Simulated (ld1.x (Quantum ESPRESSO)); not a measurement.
## Pseudopotential generation for tin: TM semilocal, LDA (PZ), scalar-relativistic.

The input file (ld1.x (Quantum ESPRESSO) 7.5):

```
&input
   title='Sn', zed=50., rel=1, dft='PZ', iswitch=3,
   config='[Kr] 4d10 5s2 5p1',
   nld=3, rlderiv=1.70, eminld=-9.0, emaxld=5.0, deld=0.04
 /
 &inputp
   pseudotype=1, tm=.true., lloc=0,
   nlcc=.true., rcore=1.05,
   file_pseudopw='Sn.pp', file_wfcaegen='ae.wfc', file_wfcncgen='nc.wfc'
 /
3
4P  2  1   6.00   0.00  1.55  1.55  0.0
4D  3  2  10.00   0.00  1.55  1.55  0.0
5S  1  0   2.00   0.00  1.50  1.50  0.0
 &test
   configts(1)='4p6 4d10 5s2 5p1'
 /
```

Command:

```bash
ld1.x < Sn.in > Sn.out
```

Resulting log (shortened: banner, matrices, multipoles, cross overlaps and the repeated all-electron block are left out):

```
Program LD1 v.7.5
     --------------------------- All-electron run ----------------------------

     Sn
     scalar relativistic calculation

     atomic number is 50.00
     dft =PZ   lsd =0 sic =0 latt =0  beta=0.20 tr2=1.0E-14
     Exchange-correlation= PZ
                           (   1   1   0   0   0   0   0)
     mesh =1243 r(mesh) = 100.78374 a.u. xmin = -7.00 dx = 0.01250
     1 Ry =  13.60569312 eV, c = 137.03599908

     n l     nl                  e(Ry)          e(Ha)          e(eV)
     1 0     1S 1( 2.00)     -2130.6000     -1065.3000    -28988.2897
     2 0     2S 1( 2.00)      -322.2157      -161.1079     -4383.9682
     2 1     2P 1( 6.00)      -289.4912      -144.7456     -3938.7283
     3 0     3S 1( 2.00)       -62.6186       -31.3093      -851.9700
     3 1     3P 1( 6.00)       -51.9239       -25.9619      -706.4603
     4 0     4S 1( 2.00)       -10.4156        -5.2078      -141.7115
     4 1     4P 1( 6.00)        -7.1746        -3.5873       -97.6149
     3 2     3D 1(10.00)       -35.4092       -17.7046      -481.7673
     4 2     4D 1(10.00)        -2.4935        -1.2468       -33.9263
     5 0     5S 1( 2.00)        -1.3349        -0.6674       -18.1620
     5 1     5P 1( 1.00)        -0.7736        -0.3868       -10.5254

     final scf error:  5.5E-15 reached in  33 iterations

     Etot =  -12343.210118 Ry,   -6171.605059 Ha, -167937.929015 eV

     Ekin =   12884.147990 Ry,    6442.073995 Ha,  175297.763708 eV
     Encl =  -29830.368819 Ry,  -14915.184410 Ha, -405862.843903 eV
     Eh   =    4921.343198 Ry,    2460.671599 Ha,   66958.285310 eV
     Exc  =    -318.332487 Ry,    -159.166244 Ha,   -4331.134130 eV

     normalization and overlap integrals

     s(1S/1S) =  1.000000  <r> =   0.0291  <r2> =    0.0011  r(max) =   0.0188
     s(2S/2S) =  1.000000  <r> =   0.1256  <r2> =    0.0186  r(max) =   0.1068
     s(2P/2P) =  1.000000  <r> =   0.1096  <r2> =    0.0147  r(max) =   0.0853
     s(3S/3S) =  1.000000  <r> =   0.3399  <r2> =    0.1321  r(max) =   0.3090
     s(3P/3P) =  1.000000  <r> =   0.3381  <r2> =    0.1327  r(max) =   0.3013
     s(4S/4S) =  1.000000  <r> =   0.8183  <r2> =    0.7583  r(max) =   0.7412
     s(4P/4P) =  1.000000  <r> =   0.8857  <r2> =    0.8974  r(max) =   0.7890
     s(3D/3D) =  1.000000  <r> =   0.3148  <r2> =    0.1177  r(max) =   0.2498
     s(4D/4D) =  1.000000  <r> =   1.0981  <r2> =    1.4344  r(max) =   0.8829
     s(5S/5S) =  1.000000  <r> =   2.2961  <r2> =    5.9750  r(max) =   1.9650
     s(5P/5P) =  1.000000  <r> =   2.8761  <r2> =    9.4543  r(max) =   2.4000

     ------------------------ End of All-electron run ------------------------

     --------------------- Generating NC pseudopotential ---------------------

      Generating local pot.: lloc=0, matching radius rcloc =   1.5000

      Computing core charge for nlcc:

       r > 1.05 : true rho core
       r < 1.05 : rho core = a sin(br)/r    a=   3.49  b=   2.52

      Integrated core pseudo-charge :   2.89

      Wfc   4P  rcut= 1.550  Using Troullier-Martins method

      Wfc   4D  rcut= 1.550  Using Troullier-Martins method

     ------------------- End of pseudopotential generation -------------------

     Computing logarithmic derivative in   1.70190
     Computing logarithmic derivative in   1.70190
     Computing the partial wave expansion
       no projector for channel:   0
     R is outside the sphere for l=    1 j= 0.00
     R is outside the sphere for l=    2 j= 0.00

     ---------------------- Testing the pseudopotential ----------------------

     Sn
     scalar relativistic calculation

     atomic number is 50.00   valence charge is 20.00
     dft =PZ   lsd =0 sic =0 latt =0  beta=0.20 tr2=1.0E-14
     mesh =1243 r(mesh) = 100.78374 xmin = -7.00 dx = 0.01250

     n l     nl             e AE (Ry)        e PS (Ry)    De AE-PS (Ry)
     2 1     4P   1( 6.00)       -7.17457       -7.17456       -0.00000
     3 2     4D   1(10.00)       -2.49354       -2.49355        0.00001
     1 0     5S   1( 2.00)       -1.33488       -1.33487       -0.00001
     3 1     5P   1( 1.00)       -0.77361       -0.81478        0.04118  !

     eps = 6.1E-15  iter = 21

     Etot =  -12343.210118 Ry,   -6171.605059 Ha, -167937.929015 eV
     Etotps =  -339.955732 Ry,    -169.977866 Ha,   -4625.333361 eV

     Ekin =     144.361390 Ry,      72.180695 Ha,    1964.136776 eV
     Encl =    -495.575806 Ry,    -247.787903 Ha,   -6742.652342 eV
     Ehrt =     273.751832 Ry,     136.875916 Ha,    3724.583418 eV
     Ecxc =     -34.690651 Ry,     -17.345326 Ha,    -471.990357 eV
     (Ecc =      -2.330702 Ry,      -1.165351 Ha,     -31.710815 eV)
     Epseu=    -227.802496 Ry,    -113.901248 Ha,   -3099.410856 eV

     ---------------------- End of pseudopotential test ----------------------
```

The potential misses its own reference levels by up to 0.6 eV. ld1.x takes every shell without a wave as core, so the model core holds the 5p electrons as well and exchange and correlation see them twice. This cancels in the reference configuration, but the file is broken for other ones, and its errors say nothing about a proper core correction.

Generation and configuration tests took about 2.6 s on one core of a shared server CPU.
